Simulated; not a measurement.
Species: Db4+. Configuration: [Rn] 5f14 6d1 (the NIST ground configuration).

Method: Dirac Kohn-Sham, PBEsol, spin-unpolarised, spherical densities, finite nucleus; open shells fill j = l - 1/2 first; Fermi nuclear charge, rms radius 5.96 fm (estimated from 0.836 A^(1/3) + 0.57 fm); computed with a radial shooting solver on a logarithmic mesh with Libxc functionals.

Energy parts (hartree):
| part | energy |
|---|---|
| total | -39707.1724 |
| kinetic | 53098.3962 |
| electron-nucleus | -106526.3359 |
| Hartree | 14327.6444 |
| exchange-correlation | -606.8771 |

Orbitals (lengths in bohr, moments of r in powers of bohr):
orbital,occ.,eigenvalue (hartree),<r>
1s1/2,2,-5919.056,0.01107
2s1/2,2,-1167.383,0.04548
2p1/2,2,-1133.660,0.03593
2p3/2,4,-855.5573,0.04810
3s1/2,2,-307.7514,0.1195
3p1/2,2,-291.6689,0.1111
3p3/2,4,-225.4330,0.1328
3d3/2,4,-200.1778,0.1136
3d5/2,6,-187.9823,0.1197
4s1/2,2,-85.39084,0.2571
4p1/2,2,-77.72650,0.2532
4p3/2,4,-59.35429,0.2938
4d3/2,4,-47.32496,0.2862
4d5/2,6,-44.16873,0.2975
4f5/2,6,-28.32035,0.2782
4f7/2,8,-27.41890,0.2835
5s1/2,2,-21.55481,0.5161
5p1/2,2,-18.27189,0.5283
5p3/2,4,-13.29515,0.6119
5d3/2,4,-8.50128,0.6598
5d5/2,6,-7.77637,0.6872
5f5/2,6,-2.36329,0.8822
5f7/2,8,-2.23982,0.9069
6s1/2,2,-4.50392,1.110
6p1/2,2,-3.45363,1.210
6p3/2,4,-2.59410,1.449
6d3/2,1,-1.43382,1.904
6d5/2,0,-1.36390,1.993

The highest occupied level is 6d3/2 at -39.016 eV. The density falls to 0.001 e/bohr^3 at r = 3.24 bohr. Summed over all electrons, <r^2> = 44.28 bohr^2, which gives a Langevin (diamagnetic) susceptibility term of -35.1 x 10^-6 cm^3/mol. For comparison, the ionisation energy in NIST's Atomic Spectra Database is 43 eV (theoretical). In exact Kohn-Sham theory the highest level is minus the ionisation energy, but local and semilocal functionals leave it too shallow, through self-interaction and a potential that decays too fast; potentials with the right tail come closer. The electron density at the nucleus is 1.875e+07 e/bohr^3.

Beside tabulated values, note that spin-unpolarised runs miss the spin-polarisation part of the exchange energy of open shells.

Run time: the run behind this took 0.2 s on one thread (processor not recorded).
